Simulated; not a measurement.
Frontier orbitals of C₃H₅NSi.

Cartesian coordinates in Å:
```
Si -0.2486 -1.2271 1.1807
C 0.2528 -0.1011 -0.1479
C 0.9640 0.1712 -1.2295
N 1.0527 1.0914 -2.0502
C -0.0967 1.2660 -0.8016
H -0.1032 -0.5865 2.5147
H 0.6362 -2.4143 1.0926
H -1.6690 -1.6482 1.0429
H 0.2516 2.1424 -0.2670
H -1.0399 1.3061 -1.3345
```

Total charge 0; spin multiplicity 1. The bonds changed during the relaxation, so this is another structure than the one it started from. The geometry is a stationary point of PBE0-D4/def2-TZVP. Basis def2-TZVPP.

```
 functional  HOMO (eV)  LUMO (eV)  gap (eV)
LDA (SPW92)      -5.46      -2.32      3.14
        PBE      -5.29      -2.09      3.20
     revPBE      -5.23      -2.00      3.23
       PBE0      -6.42      -0.98      5.44
    r2SCANh      -5.93      -1.43      4.50
      BHLYP      -7.43       0.21      7.64
    ωB97X-V      -8.64       1.33      9.97
    ωB97M-V      -8.54       1.20      9.74
```

A quarter of exact exchange (PBE0) shifts PBE's HOMO by −1.12 eV and its LUMO by +1.11 eV; full exchange at long range (ωB97M-V) shifts them by −3.25 and +3.29 eV. The gap opens from 3.21 to 9.74 eV, since occupied levels lose self-interaction and empty ones feel all the electrons. A positive LUMO is unbound and depends on the basis.

Wall-clock times of runs on this molecule (10 atoms): PBE0-D4/def2-TZVPP single point, 3.4 s; wB97X-V/def2-TZVPP single point, 8.5 s; B97M-V/def2-TZVPP single point, 9 s; wB97M-V/def2-TZVPP single point, 12 s; PBE0-D4/def2-TZVP relaxation, 44 s; PBE0-D4/def2-TZVP vibrational analysis, 2.8 min. They ran on 2 threads of AMD EPYC 7B13. The hosts were shared, and the program was a development build.
